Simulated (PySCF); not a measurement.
## Two-component Hartree-Fock for Po⁶⁺ (polonium, charge +6)

Start: [Xe] 4f14 5d10. Calculated with PySCF 2.14 in x2c-TZVPPall-2c with one added diffuse shell each of s, p, d, f type (12s12p10d4f, 126 functions): generalised Hartree-Fock with the X2C-1e Hamiltonian and a Gaussian nucleus; spin-orbit coupling (SO) screened by Boettger's factors.

```
spinor shell  electrons  ε, screened SO (eV)  weight of nominal j (screened SO)  rms radius, screened SO (bohr)
       1s1/2          2             -93670.8                              1.000                          0.0175
       2s1/2          2             -17120.8                              1.000                          0.0706
       2p1/2          2             -16435.0                              1.000                          0.0596
       2p3/2          4             -13974.1                              1.000                          0.0681
       3s1/2          2              -4282.4                              1.000                           0.180
       3p1/2          2              -3973.2                              1.000                           0.172
       3p3/2          4              -3412.9                              1.000                           0.189
       3d3/2          4              -2913.6                              1.000                           0.165
       3d5/2          6              -2795.6                              1.000                           0.170
       4s1/2          2              -1089.7                              1.000                           0.393
       4p1/2          2              -953.64                              1.000                           0.396
       4p3/2          4              -812.68                              1.000                           0.430
       4d3/2          4              -591.46                              1.000                           0.437
       4d5/2          6              -564.43                              1.000                           0.448
       4f5/2          6              -273.81                              1.000                           0.465
       4f7/2          8              -267.87                              1.000                           0.467
       5s1/2          2              -265.42                              1.000                           0.866
       5p1/2          2              -215.41                              1.000                           0.921
       5p3/2          4              -187.38                              1.000                            1.00
       5d3/2          4              -112.83                              1.000                            1.19
       5d5/2          6              -108.89                              1.000                            1.22
```

```csv
quantity,screened SO
E (hartree),-22211.91645
M_J,0
⟨J²⟩,0.000
⟨L²⟩,0.211
⟨S²⟩,0.211
```

Breit and QED terms are absent; they matter most for the inner s and p1/2 levels.

Densities and radii are taken from the X2C orbitals without a picture-change correction, which distorts them close to the nucleus.

Cost: the PySCF run behind this took 2.7 s on 4 threads of Arm Neoverse V2. The host was shared with other jobs. Work shared with other runs, such as the integrals, isn't counted.
